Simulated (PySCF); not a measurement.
# Spin-rotation constants: `C#CC(=O)CC(F)F`, C₅H₄F₂O

Geometry (Å), atoms numbered from 1 in this order:
```xyz
12

C     2.817    0.156    1.213
C     1.683    0.379    0.884
C     0.322    0.671    0.528
O    -0.310    1.580    1.001
C    -0.225   -0.279   -0.527
C    -1.746   -0.232   -0.581
F    -2.279   -1.085    0.326
F    -2.197   -0.642   -1.792
H     3.810   -0.048    1.491
H     0.169    0.028   -1.500
H     0.110   -1.300   -0.331
H    -2.151    0.772   -0.385
```

Method: GIAO PBE0/pcSseg-1 magnetisability, rotational g tensor and spin-rotation constants, non-relativistic, gas phase (PySCF). Geometry: GFN2-xTB.

Question: Give the nuclear spin-rotation constants along the inertial axes (H = +C I·J) beside the isotropic shieldings.

Answer: Rotational constants 4.5802, 1.0334, 0.9818 GHz. A star marks the isotopologue with that one atom substituted, in its own axes.
```csv
atom,isotope,Caa (kHz),Cbb (kHz),Ccc (kHz),mean (kHz),σ (ppm)
F7,19F,3.554,1.236,0.918,1.903,302.4
F8,19F,4.298,1.393,0.357,2.016,317.3
H9,1H,0.018,-0.099,-0.108,-0.063,28.7
H10,1H,-0.512,-0.067,-0.010,-0.196,28.7
H11,1H,-0.511,-0.032,-0.033,-0.192,28.3
H12,1H,-0.349,0.034,-0.059,-0.125,24.8
C1,13C*,0.813,0.277,0.292,0.461,96.4
C2,13C*,0.298,0.311,0.351,0.320,102.5
C3,13C*,2.511,0.417,0.228,1.052,1.0
O4,17O*,-3.182,-1.134,-0.042,-1.453,-352.8
C5,13C*,0.732,0.244,0.198,0.391,131.0
C6,13C*,1.381,0.306,0.275,0.654,67.2
```
For the geometry as given, no vibrational averaging.

Question: How do the rotational constants and the g tensor change when H9, H10, H11, H12 are replaced by deuterium?

Answer: Constants 4.2655, 0.9866, 0.9337 GHz; g -0.0474, -0.0140, -0.0070, against -0.0500, -0.0146, -0.0074 before.

The PySCF run behind this (12 atoms in its input) took 34 s (wall time) on one thread of Arm Neoverse N1, with a peak memory of 0.74 GiB. The host was shared, so the time is rough.
